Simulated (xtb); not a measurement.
CN, charge +1, singlet, at a GFN2-xTB geometry (a state made from the parent by changing its charge); GFN2-xTB run with xtb 6.7.1.

Here is a job for xtb.
```
$ xtb mol.xyz --gfn 2 --chrg 1 --grad --json

# file mol.xyz
2

C     -0.00000000    -0.00000000    -0.59337256
N      0.00000000     0.00000000     0.50860505
```

It wrote (shortened):

```
   ID    Z sym.   atoms
    1    6 C      1
    2    7 N      2

           -------------------------------------------------
          |                Calculation Setup                |
           -------------------------------------------------

           -------------------------------------------------
          |                 G F N 2 - x T B                 |
           -------------------------------------------------

          ...................................................
          :                      SETUP                      :
          :.................................................:
          :  # basis functions                   8          :
          :  # atomic orbitals                   8          :
          :  # shells                            4          :
          :  # electrons                         8          :
          :  max. iterations                   250          :
          :  Hamiltonian                  GFN2-xTB          :
          :  restarted?                      false          :
          :  GBSA solvation                  false          :
          :  PC potential                    false          :
          :  electronic temp.          300.0000000     K    :
          :  accuracy                    1.0000000          :
          :  -> integral cutoff          0.2500000E+02      :
          :  -> integral neglect         0.1000000E-07      :
          :  -> SCF convergence          0.1000000E-05 Eh   :
          :  -> wf. convergence          0.1000000E-03 e    :
          :  Broyden damping             0.4000000          :
          :  net charge                          1          :
          :  unpaired electrons                  0          :
          ...................................................

 iter      E             dE          RMSdq      gap      omega  full diag
   1     -3.8596552 -0.385966E+01  0.183E+01    4.09       0.0  T
   2     -3.4557989  0.403856E+00  0.201E+01    5.82       1.0  T
   3     -4.3736747 -0.917876E+00  0.704E+00    3.54       1.0  T
   4     -4.2800032  0.936715E-01  0.684E+00    3.18       1.0  T
   5     -4.3791960 -0.991928E-01  0.236E+00    3.37       1.0  T
   6     -4.3899643 -0.107683E-01  0.874E-01    3.32       1.0  T
   7     -4.3910822 -0.111790E-02  0.160E-01    3.29       1.0  T
   8     -4.3911384 -0.561787E-04  0.195E-02    3.28       3.6  T
   9     -4.3911385 -0.146576E-06  0.335E-03    3.28      21.1  T
[...]
         :: total energy              -4.254230796137 Eh    ::
[...]
         1        2.0000           -1.1165440             -30.3827
         2        2.0000           -0.9785493             -26.6277
         3        2.0000           -0.9785493             -26.6277
         4        2.0000           -0.9763705             -26.5684 (HOMO)
         5                         -0.8558582             -23.2891 (LUMO)
         6                         -0.6825372             -18.5728
         7                         -0.6825372             -18.5728
         8                          0.6544047              17.8073
      -------------------------------------------------------------
                  HL-Gap            0.1205123 Eh            3.2793 eV
             Fermi-level           -0.9161143 Eh          -24.9287 eV

     #   Z          covCN         q      C6AA      α(0)
     1   6 C        0.911     0.459    24.469     8.279
     2   7 N        0.911     0.541    13.563     5.327

 Mol. C6AA /au·bohr⁶  :         74.153011
 Mol. C8AA /au·bohr⁸  :       1919.293012
 Mol. α(0) /au        :         13.605167

Wiberg/Mayer (AO) data.
largest (>0.10) Wiberg bond orders for each atom

 ---------------------------------------------------------------------------
     #   Z sym  total        # sym  WBO       # sym  WBO       # sym  WBO
 ---------------------------------------------------------------------------
     1   6 C    3.712 --     2 N    3.712
     2   7 N    3.712 --     1 C    3.712
 ---------------------------------------------------------------------------

Topologies differ in total number of bonds
Writing topology from bond orders to xtbtopo.mol

molecular dipole:
                 x           y           z       tot (Debye)
 q only:        0.000       0.000       0.005
   full:       -0.000       0.000      -0.516       1.310
molecular quadrupole (traceless):
                xx          xy          yy          xz          yz          zz
 q only:       -0.538       0.000      -0.538       0.000       0.000       1.077
  q+dip:       -2.070       0.000      -2.070       0.000       0.000       4.140
   full:       -1.407       0.000      -1.407       0.000       0.000       2.814

           -------------------------------------------------
          | TOTAL ENERGY               -4.254230796137 Eh   |
          | GRADIENT NORM               0.000095737614 Eh/α |
          | HOMO-LUMO GAP               3.279305610453 eV   |
           -------------------------------------------------

normal termination of xtb
```
